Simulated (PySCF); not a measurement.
**Removing the step error of a finite difference**

System: HNaO (SMILES [OH][Na]), singlet, at a GFN2-xTB geometry (such geometries of metal compounds can be far from the true shape). Level: PBE0/cc-pVDZ, polarisability run with PySCF. Sums are taken with unrounded values, so a last digit can differ.

Second differences of the energy in a field along z gave a polarisability along z of 20.480 bohr³ at step 0.005 and 40.459 bohr³ at step 0.05 (atomic units).

Problem. Extrapolate to zero step.

Solution. The leading error of a symmetric difference goes as h², so A(h) = A0 + c h². Then c = (40.459 - (20.480))/(0.05² - 0.005²) = 8070 (atomic units) and A0 = 20.480 - c × 0.005² = 20.279 bohr³. The analytic value from the same program and level is 20.312 bohr³: the smaller step missed it by 0.169, the extrapolation by -0.033.
